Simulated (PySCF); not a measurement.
Isomers of CH4B2O. Gas-phase values, no solvent. One relaxed conformer stands for each flexible species; it need not be the lowest. Strings in code marks are SMILES.

Delta-SCF ions had no search for a lower state. Excitations are Tamm–Dancoff values on a coarser integration grid. The basis has no diffuse functions, so Rydberg states are missing or too high.

A: `BCB=O`
B: `BB1CO1`
C: `C=BBO`
D: `[H]/B=C/OB`
E: `CBB=O`
F: `B1BOC1`

Q: Rank these by HOMO–LUMO gap (lowest first), as PBE-D3(BJ)/def2-TZVP // B3LYP-D3(BJ)/def2-TZVP (PySCF) gives it.

A: D (2.20 eV), F (2.65 eV), C (3.33 eV), B (3.57 eV), E (4.45 eV), A (5.15 eV)
